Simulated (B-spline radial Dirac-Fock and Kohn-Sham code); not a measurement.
**Internal conversion coefficients of Th at 995 keV**

Z = 90 (thorium), transition energy 995 keV. Method: a Dirac-Hartree-Slater potential of the neutral atom with a Latter tail (no hole, which puts coefficients of high multipoles low close above an edge), finite nucleus with surface currents. Computed with an atomic code on a B-spline grid. Subshells that would emit electrons below 1 keV are left out.

```csv
subshell,electron energy (keV),E3,E4,E5,M3,M5
K,885.35,0.0169,0.0331,0.0612,0.110,0.310
L1,974.53,0.00321,0.00746,0.0164,0.0226,0.0834
L2,975.31,0.00241,0.00818,0.0233,0.00445,0.0255
L3,978.70,0.000299,0.000854,0.00252,0.00111,0.0184
M1,989.82,0.000784,0.00188,0.00425,0.00557,0.0215
M2,990.17,0.000655,0.00225,0.00651,0.00122,0.00715
M3,990.95,8.49e-05,0.000246,0.000737,0.000327,0.00561
M4,991.51,1.06e-06,8.12e-06,5.48e-05,5.30e-06,0.000132
M5,991.67,5.54e-07,2.34e-06,9.90e-06,5.26e-07,3.88e-05
total,,0.0249,0.0555,0.119,0.148,0.484
```

Q: For a pure M3 transition, what fraction of decays emits a photon?

A: 1/(1 + α) = 0.871 with the total α = 0.148; the total includes the outer subshells that are not listed.
